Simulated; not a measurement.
Si IV, 11 electrons, occupied as [Ne] 3s1 (the NIST ground configuration).

Calculated with a radial shooting solver on a logarithmic mesh with Libxc functionals: scalar-relativistic Kohn-Sham, LDA (Slater exchange, Perdew-Wang correlation), spin-polarised, spherical densities, point nucleus; open shells are filled with parallel spins first.

Energy parts (eV):
part                      energy
total                  -7801.711
kinetic                 7815.386
electron-nucleus      -18257.905
Hartree                 3151.221
exchange-correlation    -510.414

Orbitals (lengths in bohr, moments of r in powers of bohr; r(90%) holds 90 % of the orbital's charge):
| orbital | occ. | eigenvalue (eV) | <r> | r(90%) | <r^2> | <r^4> |
|---|---|---|---|---|---|---|
| 1s up | 1 | -1816.190 | 0.1116 | 0.200 | 0.01678 | 0.0007289 |
| 1s down | 1 | -1815.972 | 0.1116 | 0.200 | 0.01678 | 0.0007290 |
| 2s up | 1 | -175.2201 | 0.5687 | 0.896 | 0.3864 | 0.2758 |
| 2s down | 1 | -174.9311 | 0.5679 | 0.894 | 0.3850 | 0.2726 |
| 2p up | 3 | -132.1646 | 0.5354 | 0.900 | 0.3614 | 0.2892 |
| 2p down | 3 | -131.8617 | 0.5339 | 0.896 | 0.3588 | 0.2832 |
| 3s up | 1 | -40.5091 | 1.833 | 2.71 | 3.831 | 22.56 |
| 3s down | 0 | -38.0978 | 1.848 | 2.75 | 3.911 | 23.93 |

The highest occupied level is 3s up at -40.509 eV. Spin moment in Bohr magnetons: 1. The density falls to 0.001 e/bohr^3 at r = 3.02 bohr.

Run time: the calculation behind this took 0.09 s (wall time) on one thread (processor not recorded).
